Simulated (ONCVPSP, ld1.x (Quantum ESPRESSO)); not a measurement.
## Hardness and transferability of assorted potentials

Generated with ld1.x 7.5 (TM, RRKJ, ultrasoft, PAW), atompaw 4.2 or ONCVPSP 4.0.1. The cutoff is in Ry: for ld1.x and atompaw files where the sum of valence levels is converged to 10 mRy in a Bessel basis, for ONCV files where the hardest occupied wave has 1 mHa per electron of residual kinetic energy. The error is the largest all-electron minus pseudo excitation energy over each file’s own four to seven test configurations (ionisations up to +4, promotions, holes and added fractions of an electron), all of which were solved. The labels leave out finer settings (local radius, basis sizes, second energies), which also bear on the numbers. Spin-polarised tests are not counted. The rows are a selection from randomly drawn settings: files with unsolved tests, undetermined cutoffs or missed reference levels are left out.

A true bound ghost makes a file unfit for plane-wave use even where its test errors are small: the radial tests pick states by their node count and pass the ghost by.

```csv
element,potential,cutoff (Ry),largest error (meV),bound ghosts
V,"ONCV, PBE, scalar-relativistic, rc 1.40/1.20/1.95 (spd), local smoothed, core correction yes, reference 3s2 3p6 3d3 4s2, qcut 9.6/11.5/7.2, projectors 2/2/3",61,+117,none
Ga,"TM, LDA (PZ), fully relativistic, rc 1.40/2.15/2.30 (spd), local p, core correction no, reference 4s2 4p0.75",35,+113,"s, d3/2, d5/2"
Cd,"ONCV, LDA (Perdew-Wang 92), scalar-relativistic, rc 1.25/1.50/1.05 (spd), local smoothed, core correction no, reference 4s2 4p6 4d10 5s2, qcut 7.8/7.8/9.2, projectors 2/2/2",78,-8.4,none
Dy,"ONCV, PBE, scalar-relativistic, rc 2.00/1.90/1.90 (spd), local d, core correction yes, reference 5s2 5p6 5d1 6s1, qcut 6.2/6.4/4.6, projectors 2/2/0",35,-111,none
Hf,"ONCV, revPBE, scalar-relativistic, rc 2.95/3.05/2.15 (spd), local smoothed, core correction yes, reference 5d2 6s1 6p1, qcut 1.9/2.6/4.2, projectors 3/2/2",34,+8.4,none
Au,"ONCV, PBE, fully relativistic, rc 1.55/1.15/1.40 (spd), local smoothed, core correction yes, reference 5s2 5p6 5d10 6s0.75, qcut 8.5/8.4/7.9, projectors 3/1/1",126,-8.6,none
Pa,"PAW, LDA (PZ), scalar-relativistic, rc 2.60/2.60/1.65/1.45 (spdf), local smoothed, core correction yes, reference 5d10 5f2 6s2 6p6 6d1 7s1.5 7p0",70,-19,none
```

Q: Fill in the row for Ge: ONCV, LDA (Perdew-Zunger), fully relativistic, rc 0.95/0.90/0.85 (spd), local smoothed, core correction no, reference 3s2 3p6 3d10 4s2 4p2, qcut 14.8/12.9/22.5, projectors 2/3/2.

A: cutoff 335 Ry, largest error +5.2 meV, bound ghosts: none.

Q: Fill in the row for Cl: PAW, revPBE, scalar-relativistic, rc 1.30/1.35/1.15 (spd), local smoothed, core correction yes, reference 3s2 3p5.

A: cutoff 25 Ry, largest error -60 meV, bound ghosts: none.

Run times: 9 timed runs behind this needed 4.1 to 10 s of wall time each (median 5.9 s), on one thread (processor not recorded).
